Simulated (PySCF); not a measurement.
C7H7, charge +1, singlet, at a GFN2-xTB geometry (a state made from the parent by changing its charge); CCSD(T)/STO-3G in PySCF.

The PySCF input:
```python
from pyscf import gto, scf, cc

mol = gto.Mole()
mol.atom = '''
    C     2.341298   -0.216557    0.050682
    C     0.983721   -0.090989    0.021295
    C     0.365458    1.203046   -0.097174
    C    -0.998848    1.314949   -0.125493
    C    -1.796707    0.166185   -0.038893
    C    -1.227442   -1.109030    0.077300
    C     0.134192   -1.249261    0.107990
    H     2.990704    0.645080   -0.013569
    H     2.818365   -1.182385    0.139319
    H     0.997658    2.076426   -0.162660
    H    -1.467050    2.283766   -0.214261
    H    -2.873171    0.265752   -0.062196
    H    -1.868696   -1.975229    0.142052
    H     0.592154   -2.223475    0.197075
'''
mol.basis = 'sto-3g'
mol.charge = 1
mol.spin = 0
mol.verbose = 4
mol.build()

mf = scf.RHF(mol)
mf.kernel()

mycc = cc.CCSD(mf)
mycc.conv_tol = 1e-5
mycc.kernel()
et = mycc.ccsd_t()
print('E(CCSD(T)) = %.10f' % (mycc.e_tot + et))
mf.analyze()
```

Output, abridged:

```
PySCF version 2.14.0

[INPUT] verbose = 4
[INPUT] num. atoms = 14
[INPUT] num. electrons = 48
[INPUT] charge = 1
[INPUT] spin (= nelec alpha-beta = 2S) = 0
[INPUT] symmetry False subgroup None
[INPUT] Mole.unit = angstrom
[INPUT] Symbol           X                Y                Z      unit          X                Y                Z       unit  Magmom
[...]
nuclear repulsion = 261.188840996369
number of shells = 28
number of NR pGTOs = 126
number of NR cGTOs = 42
basis = sto-3g
ecp = {}

******** <class 'pyscf.scf.hf.RHF'> ********
method = RHF
initial guess = minao
damping factor = 0
level_shift factor = 0
DIIS = <class 'pyscf.scf.diis.CDIIS'>
diis_start_cycle = 1
diis_space = 8
diis_damp = 0
SCF conv_tol = 1e-09
SCF conv_tol_grad = None
SCF max_cycles = 50
direct_scf = True
direct_scf_tol = 1e-13
Set gradient conv threshold to 3.16228e-05
Initial guess from minao.
init E= -267.990242721773
[...]
cycle= 1 E= -265.591640686379  delta_E=  2.4  |g|= 0.372  |ddm|=    5
[...]
cycle= 2 E= -265.64799986038  delta_E= -0.0564  |g|= 0.102  |ddm|= 0.679
[...]
cycle= 3 E= -265.652050625913  delta_E= -0.00405  |g|= 0.0411  |ddm|= 0.205
[...]
cycle= 4 E= -265.65276291082  delta_E= -0.000712  |g|= 0.0104  |ddm|= 0.0702
[...]
cycle= 5 E= -265.6528382225  delta_E= -7.53e-05  |g|= 0.00491  |ddm|= 0.0203
[...]
cycle= 6 E= -265.652863967142  delta_E= -2.57e-05  |g|= 0.00192  |ddm|= 0.0145
[...]
cycle= 7 E= -265.652868371065  delta_E= -4.4e-06  |g|= 0.000458  |ddm|= 0.00802
[...]
cycle= 8 E= -265.652868489559  delta_E= -1.18e-07  |g|= 0.000167  |ddm|= 0.000885
[...]
cycle= 9 E= -265.652868524297  delta_E= -3.47e-08  |g|= 5.83e-05  |ddm|= 0.000611
[...]
cycle= 10 E= -265.652868526616  delta_E= -2.32e-09  |g|= 1.23e-05  |ddm|= 0.000177
[...]
cycle= 11 E= -265.652868526704  delta_E= -8.84e-11  |g|= 4.75e-06  |ddm|= 3.02e-05
[...]
Extra cycle  E= -265.652868526714  delta_E= -1e-11  |g|= 1.61e-06  |ddm|= 8.45e-06
converged SCF energy = -265.652868526714

******** <class 'pyscf.cc.ccsd.CCSD'> ********
CC2 = 0
CCSD nocc = 24, nmo = 42
max_cycle = 50
direct = 0
conv_tol = 1e-05
conv_tol_normt = 1e-05
diis_space = 6
diis_start_cycle = 0
diis_start_energy_diff = 1e+09
Init t2, MP2 energy = -266.056598145648  E_corr(MP2) -0.403729618933523
Init E_corr(CCSD) = -0.403729618935611
cycle = 1  E_corr(CCSD) = -0.448845729523688  dE = -0.0451161106  norm(t1,t2) = 0.0796889
cycle = 2  E_corr(CCSD) = -0.467795630434923  dE = -0.0189499009  norm(t1,t2) = 0.0339546
cycle = 3  E_corr(CCSD) = -0.477316288545224  dE = -0.00952065811  norm(t1,t2) = 0.0169443
cycle = 4  E_corr(CCSD) = -0.480435569957889  dE = -0.00311928141  norm(t1,t2) = 0.00702546
cycle = 5  E_corr(CCSD) = -0.480205910122006  dE = 0.000229659836  norm(t1,t2) = 0.00204899
cycle = 6  E_corr(CCSD) = -0.480028627750731  dE = 0.000177282371  norm(t1,t2) = 0.000620163
cycle = 7  E_corr(CCSD) = -0.480025241140338  dE = 3.38661039e-06  norm(t1,t2) = 0.000295981
cycle = 8  E_corr(CCSD) = -0.48002799025001  dE = -2.74910967e-06  norm(t1,t2) = 9.12405e-05
cycle = 9  E_corr(CCSD) = -0.480027185565355  dE = 8.04684655e-07  norm(t1,t2) = 4.35506e-05
cycle = 10  E_corr(CCSD) = -0.480028189879292  dE = -1.00431394e-06  norm(t1,t2) = 2.06042e-05
cycle = 11  E_corr(CCSD) = -0.480028151757689  dE = 3.81216033e-08  norm(t1,t2) = 7.90423e-06
CCSD converged
E(CCSD) = -266.1328966784718  E_corr = -0.4800281517576889
CCSD(T) correction = -0.0143184500697969
E(CCSD(T)) = -266.1472151285
**** SCF Summaries ****
Total Energy =                        -265.652868526714144
Nuclear Repulsion Energy =             261.188840996368583
One-electron Energy =                 -866.199963332839047
Two-electron Energy =                  339.358253809756320
Two-electron Coulomb Energy =          377.750890767352928
DFT Exchange-Correlation Energy =      -38.392636957596608
HOMO-LUMO gap [eV] =                    10.193720072590100
**** MO energy ****
[...]
 ** Mulliken pop on meta-lowdin orthogonal AOs  **
 ** Mulliken pop  **
 ** Mulliken atomic charges  **
charge of    0C =      0.16360
charge of    1C =     -0.02488
charge of    2C =      0.08917
charge of    3C =     -0.04516
charge of    4C =      0.13105
charge of    5C =     -0.04516
charge of    6C =      0.08917
charge of    7H =      0.10776
charge of    8H =      0.10776
charge of    9H =      0.08476
charge of   10H =      0.08101
charge of   11H =      0.09516
charge of   12H =      0.08101
charge of   13H =      0.08476

WARN: System has nonzero charge 1; the dipole moment is origin-dependent.
Location of origin: [0. 0. 0.]

Dipole moment(X, Y, Z, Debye):  2.36406, -0.21866,  0.05118
```
